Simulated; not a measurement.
Reaction (substitution at a C–N bond): `CC[NH][SnH3]` + `NCN` → `CCNCN` + `[NH2][SnH3]`

Program: an electronic-structure code. Geometries: PBE0-D4/def2-TZVP. ΔE: electronic, gas phase. CBS: MP2 limit from def2 TZ/QZ plus the TZ coupled-cluster correction, frozen cores. DFT in def2-TZVPP. Elements past krypton have def2 core potentials. For Sn outer-core shells are correlated without core-valence functions, which leaves a few kJ/mol of doubt a bond. Each species was taken in one conformer, which may not be the lowest.

```
        level  ΔE (eV)
       PBE-D4    -0.08
          PBE    -0.08
HF/def2-TZVPP    -0.10
HF/def2-QZVPP    -0.10
```

Question: What does CCSD(T)/CBS give? (Estimate.)

Answer: The calculation gave: -0.07 eV. The listed levels differ from it by -0.01, -0.01, -0.03, -0.03 eV.

Largest T1 diagnostic among the species: 0.013.

CCSD(T)/CBS has its own doubt, a few kJ/mol and more with outer-core shells, so smaller differences from it don't rank the levels.

Wall-clock times of runs on species here: CCSD(T)/def2-TZVPP single point (4 runs), 31 s to 14 min each. They ran on 2 to 4 threads of Arm Neoverse V1 or Arm Neoverse V2 (where recorded). Some shared hosts; development build.
